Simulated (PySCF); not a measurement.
## Where the electron goes

C6H8ClF.
Atom-mapped SMILES: `[CH3:1][C:2](/[CH:3]=[CH:4]/[F:5])=[CH:6]\[CH2:7][Cl:8]` (hydrogens: H9, H10, H11 on C1; H12 on C3; H13 on C4; H14 on C6; H15, H16 on C7)

Geometry (GFN2-xTB, Å), atoms numbered from 1 in this order:
```xyz
16
C6H8ClF angstrom
C     -0.0464   -1.2932    0.4785
C      0.1088    0.1398    0.0710
C      1.3127    0.8340    0.4914
C      2.2890    0.3007    1.2161
F      3.3680    1.0222    1.5593
C     -0.7971    0.8093   -0.6574
C     -2.0785    0.2648   -1.1725
Cl    -1.7815   -0.7679   -2.6300
H      0.8110   -1.8675    0.1328
H     -0.9407   -1.7344    0.0533
H     -0.0948   -1.3738    1.5635
H      1.4122    1.8661    0.1851
H      2.3476   -0.7063    1.5993
H     -0.5832    1.8296   -0.9439
H     -2.5908   -0.3738   -0.4545
H     -2.7438    1.0594   -1.5034
```

Method used: PySCF, TDDFT CAM-B3LYP/def2-SVPD, vertical, gas phase, core orbitals frozen in the response.

Kohn–Sham orbitals with the atoms that hold most of them (Löwdin shares over 4%, at most four atoms; ? is withheld):

```tsv
orbital	ε (eV)	atoms
HOMO-3	-10.52	C3 22%, C2 18%, C4 11%, C6 10%
HOMO-2	-9.97	Cl8 71%, C7 9%, C6 4%, C3 4%
HOMO-1	-9.93	?
HOMO	-8.04	?
LUMO	?	C6 20%, C4 17%, C2 16%, Cl8 12%
LUMO+1	1.17	C1 13%, Cl8 12%, C7 11%, C6 9%
LUMO+2	1.56	Cl8 20%, C4 18%, H13 10%, H16 8%
```

Task: Give the leading atoms of the HOMO.

Result: C6 (bonded to 2 C and H) 24%; C4 (bonded to C, F and H) 18%; C2 (bonded to 3 C) 17%; C3 (bonded to 2 C and H) 15%.

Task: Give the leading atoms of the HOMO-1.

Result: Cl8 (bonded to C) 78%; C7 (bonded to C, Cl and 2 H) 12%; H15 (bonded to C) 4%.

Task: What is the LUMO energy, and the HOMO–LUMO gap?

Result: ε(LUMO) = -0.29 eV; the gap is 7.75 eV (0.2848 hartree).

Task: The HOMO–LUMO gap is 7.75 eV. Where does the response calculation put the lowest singlet, and from which orbitals?

Result: S1 is at 5.35 eV (f = 0.677), 2.40 eV below the gap, made of HOMO→LUMO (97%). Without the coupling terms of the response equations the lowest excitation would equal the gap.

Task: One configuration dominates each of S1 and S4. Which, and how do the shares of the two leading atoms of either orbital change from the occupied to the empty one?

Result: 
- S1 (5.35 eV, f 0.677), HOMO→LUMO (97%): C6 24% → 20%, C4 18% → 17%
- S4 (6.53 eV, f 0.0038), HOMO→LUMO+1 (77%): C6 24% → 9%, C4 18% → at most 9%, C1 at most 16% → 13%, Cl8 at most 16% → 12%

Löwdin shares depend on the basis, the more so with diffuse functions.

One conformer stands for the species.

Time and hardware: the TDDFT CAM-B3LYP/def2-SVPD run behind this (16 atoms in its input) needed 2 min on one thread of Intel Xeon at 2.7 GHz, with a peak memory of 1.1 GiB. The host was shared, so the time is rough.
